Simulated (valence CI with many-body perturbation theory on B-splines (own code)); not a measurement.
The numbers below are computed, except where a source is named.
Run record, Og⁵⁵⁺

Level of theory: relativistic CI+MBPT: three valence electrons over a frozen Dirac-Fock core [Kr] 4d10 4f14, a basis of 11 s, 11 p, 10 d, 8 f, 5 g, 2 h functions for each j, with the one-electron correlation potential Σ1 (screened to all orders), the two-electron term Σ2, the three-electron term Σ3, Breit, model QED; selected single and double excitations, second order for the rest, scaled by the run's own slope (own B-spline code, finite nucleus).

Command, and the settings that its task file holds:

```sh
python run_cv.py task.json out
```

```
atom Og  Z=118  mass_number=295  rms_radius_fm=6.1352
core [Kr] 4d10 4f14
valence 5s2 5p1
avg = 1
basis = M
breit = 1
cap = 32000
capref = 2000
cscale = 1
de = 0.0
dress = 0
eps = 2e-08
extrap = 1
h = 0.27
hh = 1
l2 = 3
lcore = 6
maxit = 60
n2 = 5
natural = 1
nlev = 150
nno = [5, 5, 5, 4, 2, 1]
nroot = 36
nsp = [6, 6, 5, 4, 3, 1]
pt2 = 1
qed = 1
rpa = 1
s1 = 1
s2 = 1
s3 = 1
screen = 1
tol = 2e-05
whole = 1
```

Problem. Roughly how long does this run take on one core of Arm Neoverse V1, and how much memory?

Solution. 98 s on 1 thread of Arm Neoverse V1 (shared host), peak memory 0.64 GiB.

Log. The first blocks belong to the next ion, which gives the ionisation energy. Fields: 2J, parity (1 odd), roots, reference size, generating configurations, candidates as configurations/state functions, variational space P, stored matrix elements, Davidson steps; e2 is the range of second-order energies in hartree. The first line gives the box (bohr), its intervals, the orbitals and the steps of their self-consistent field. Window is the range of levels sought, series limit the energy at which the first omitted orbital would enter, core excitation an estimate of the first excitation out of the core, left out the lowest levels not solved, and shifts from estimates the range by which levels moved from their first estimate, all in cm⁻¹.

```
rmax 5.0 intervals 58 orbitals 83 references ['5s2 5p', '5s2 5d', '5s 5p2', '5s2 5f', '5s 5p 5d'] scf 2 t 1.8
2J=0 par=0 roots 2 ref 16 generators 2 cand 400/400 P 385/385 nnz 0 it 0
2J=0 par=0 roots 2 ref 16 generators 2 cand 31/31 P 408/408 nnz 0 it 0
   second order: generators 4 cand 8/8 e2 -0.00000 -0.00000
reference levels 1210, estimated 8, window 3505188 1/cm; series limit 16563533, core excitation 4381485
2J=1 par=1 roots 1 ref 70 generators 1 cand 1082/1366 P 1084/1591 nnz 0 it 3
2J=1 par=1 roots 1 ref 70 generators 2 cand 2138/3087 P 1277/1894 nnz 0 it 3
   second order: generators 4 cand 3219/4779 e2 -0.00001 -0.00001
2J=1 par=0 roots 2 ref 74 generators 2 cand 1788/2651 P 1982/2907 nnz 1.6e+06 it 4
2J=1 par=0 roots 2 ref 74 generators 5 cand 3898/6031 P 2481/3693 nnz 2.5e+06 it 4
   second order: generators 8 cand 3399/5245 e2 -0.00001 -0.00000
2J=3 par=1 roots 1 ref 118 generators 2 cand 3475/6344 P 1164/2341 nnz 0 it 3
2J=3 par=1 roots 1 ref 118 generators 5 cand 6119/13187 P 1546/3095 nnz 2.3e+06 it 3
   second order: generators 6 cand 5737/12433 e2 -0.00001 -0.00001
left out: unestimated 5267729, estimated 4101699, shifts from estimates 0 to 1
operators 9.0
```

The Davidson iterations converged.

The last digits are not significant, and no measured levels were compared; by estimate large intervals hold to a few tenths of a per cent, small ones and those within an open d or f shell to about a per cent. The list stops below the first excitations out of the core. The start configuration was taken from a lighter ion of the sequence.

```
Valence energy                            : -338.5998 hartree
Ionisation energy                         : 2932.6 eV
Reference configurations for the orbitals : 5s2 5p, 5s2 5d, 5s 5p2, 5s2 5f, 5s 5p 5d
Radial orbitals                           : 83
Box radius                                : 4.998 bohr
Largest variational space                 : 3693
Lowest levels                             : (5s^2 5p1/2) J=1/2 0.00, (5s 5p1/2^2) J=1/2 1017.3, (5s^2 5p3/2) J=3/2 3196.1 × 10³ cm⁻¹
```

Levels are named by their leading jj configuration (3d3/2^4 stands for four electrons in 3d with j = 3/2), which in mixed levels can hold well under half, so a name can repeat and another be missing.
